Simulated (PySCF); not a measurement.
**Computed properties of C₂H₅ClO₂Si, SMILES C([SiH](O)O)(Cl)=C**

C2H5ClO2Si, SMILES C([SiH](O)O)(Cl)=C. The structure is a stationary point at B3LYP-D3(BJ)/def2-SVP. This is a generated structure with no PubChem entry under its InChIKey; it may be hypothetical. The values are those of a single conformer. All values are computed for the isolated molecule unless a solvent is named; none is compared with measurement here.

**Structure.** All 27 harmonic modes at B3LYP-D3(BJ)/def2-SVP (PySCF) are real, so it is a minimum. With heavy atoms numbered as in [CH2:1]=[C:2]([Cl:3])[SiH:4]([OH:5])[OH:6], the shortest bond between them is C1–C2 at 1.335 Å and the longest C2–Si4 at 1.884 Å.

**Vibrations.** The strongest infrared lines (harmonic, unscaled, degenerate partners summed) lie at 881 cm⁻¹ (372 km/mol, H 63 %, Si 17 %, O 17 %), 965 cm⁻¹ (161 km/mol, Si 47 %, O 34 %, H 19 %), 900 cm⁻¹ (131 km/mol, H 62 %, O 21 %, Si 16 %). The softest mode is at 50 cm⁻¹ and the zero-point energy is 44.3 kcal/mol.

**Electronic structure.** M06-2X/def2-TZVP (PySCF) places the frontier levels at -9.08 and -0.08 eV, a gap of 9.00 eV, and gives a dipole moment of 1.87 D and a mean polarisability of 65.1 bohr³. PBE/def2-TZVP (PySCF) at the same geometry gives -6.68 and -1.90 eV, so its gap is 4.22 eV narrower. An orbital gap is neither the optical nor the fundamental gap.

**Excitations.** TDA-B3LYP/def2-SVPD (PySCF) has S1 at 5.98 eV (207 nm, f = 0.002, weak); the most intense of the 10 singlets computed lies at 6.48 eV (f = 0.17). T1 (TDA) is at 4.00 eV, 1.98 eV under S1. TDA-PBE/def2-SVPD (PySCF) puts S1 at 5.30 eV. No vertical singlet excitation falls in the visible range (under 3.1 eV).

**NMR.** GIAO shifts at PBE0/pcSseg-1 (PySCF) (non-relativistic, atoms alike by connectivity averaged): ¹³C from 138.4 to 158.6 ppm against TMS; ¹H from 2.3 to 6.5 ppm against TMS; ²⁹Si at -33.1 ppm against TMS. Without spin–orbit terms, shifts of atoms bonded to Cl or Br come out too high.

**Solvation.** SMD-ωB97X/6-31G* (PySCF) gives -7.1 kcal/mol in water, -6.1 kcal/mol in chloroform, -9.1 kcal/mol in ethanol (1 M in both phases, gas-phase geometry); of these solvents ethanol holds the molecule best.
